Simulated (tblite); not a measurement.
A tight-binding relaxation on `CC(C)NNC(C)(C)C`.

Computed with GFN2-xTB geometry optimisation, gas phase (tblite 0.8.0). Start geometry: from a force field or distance geometry. The command runs a driver script over a list of jobs; the input below is this job's line of settings and its coordinates in Å.

Command:
```bash
OMP_NUM_THREADS=1 python probes_run.py task.json out
```

Input:
```
{"job": {"kind": "relax", "xc": "GFN2-xTB", "basis": "xTB"}, "charge": 0, "multiplicity": 1}
C      3.039000    -1.060800     0.270500
C      1.939400    -0.481300    -0.635400
C      2.246300     1.007600    -0.658600
N      0.665900    -0.676400     0.025300
N     -0.420600    -0.200000    -0.685900
C     -1.586700     0.007000     0.143300
C     -2.760500     0.544100    -0.679000
C     -1.261800     1.038000     1.198600
C     -2.014600    -1.331700     0.687200
H      3.985600    -0.790800    -0.204300
H      2.980800    -0.493700     1.242600
H      2.878800    -2.128400     0.460400
H      1.935300    -0.931800    -1.610200
H      3.348000     1.082000    -0.870300
H      1.966500     1.490300     0.312900
H      1.719000     1.508200    -1.475100
H      0.715300    -0.141200     0.942100
H     -0.114100     0.668300    -1.167900
H     -2.385300     0.972700    -1.623500
H     -3.315200     1.241600    -0.046100
H     -3.445600    -0.302900    -0.908800
H     -0.342200     1.617600     0.946200
H     -1.202200     0.646000     2.239000
H     -2.119500     1.760500     1.202500
H     -2.072300    -2.017500    -0.198100
H     -1.340000    -1.778100     1.409900
H     -3.059400    -1.222800     1.035800
```

Output:
```
step      E/eV     max force
  0    -814.97543    2.194
  1    -815.30271    0.850
  2    -815.39754    0.611
  3    -815.47724    0.542
  4    -815.53804    0.416
  5    -815.58034    0.352
  6    -815.61576    0.385
  7    -815.64882    0.363
  8    -815.67000    0.266
  9    -815.68398    0.254
... (183 lines left out)
193    -816.12442    0.013
194    -816.12445    0.011
195    -816.12448    0.014
196    -816.12451    0.013
197    -816.12457    0.018
198    -816.12463    0.023
199    -816.12470    0.023
200    -816.12477    0.019
201    -816.12481    0.011
202    -816.12484    0.009
```

«max force» is the largest atomic force in eV/Å.

Q: From which step on does the largest force stay under 0.1 eV/Å, and how much energy is left to gain from there?

A: From step 81 (0.080 eV/Å), 30.1 meV above the end.

Main results: energy lowered by 26.5 kcal/mol over 202 steps; largest atomic force 0.009 eV/Å at the end.

Q: Where do the atoms end?

A: 0.854 Å rms from the input after alignment:
```
atom  x, y, z in Å
C1     2.8566   -1.1458    0.5460
C2     1.8803   -0.4455   -0.3953
C3     2.5923    0.6516   -1.1967
N4     0.7614    0.0443    0.3935
N5    -0.3288    0.4521   -0.4080
C6    -1.6323    0.1649    0.1887
C7    -2.6868    0.6109   -0.8262
C8    -1.8462    0.9043    1.5193
C9    -1.7214   -1.3446    0.4106
H10    3.6621   -1.6062   -0.0197
H11    3.2885   -0.4309    1.2440
H12    2.3403   -1.9140    1.1149
H13    1.4556   -1.1757   -1.0921
H14    3.4112    0.2294   -1.7733
H15    2.9972    1.4089   -0.5257
H16    1.8973    1.1270   -1.8850
H17    1.0774    0.7730    1.0362
H18   -0.2791    1.4377   -0.6706
H19   -2.6589    1.6905   -0.9640
H20   -3.6798    0.3328   -0.4836
H21   -2.4990    0.1363   -1.7855
H22   -1.7373    1.9797    1.3806
H23   -1.1182    0.5708    2.2551
H24   -2.8431    0.7076    1.9050
H25   -1.6123   -1.8615   -0.5384
H26   -0.9195   -1.6624    1.0700
H27   -2.6776   -1.6088    0.8535
```

On one thread, Intel Xeon Platinum 8488C (x86_64), shared host with 192 logical CPUs at a one-minute load of 29, this took 1.6 s of wall time.
Labels such as C1 count atoms from 1, the log's own numbers from 0.
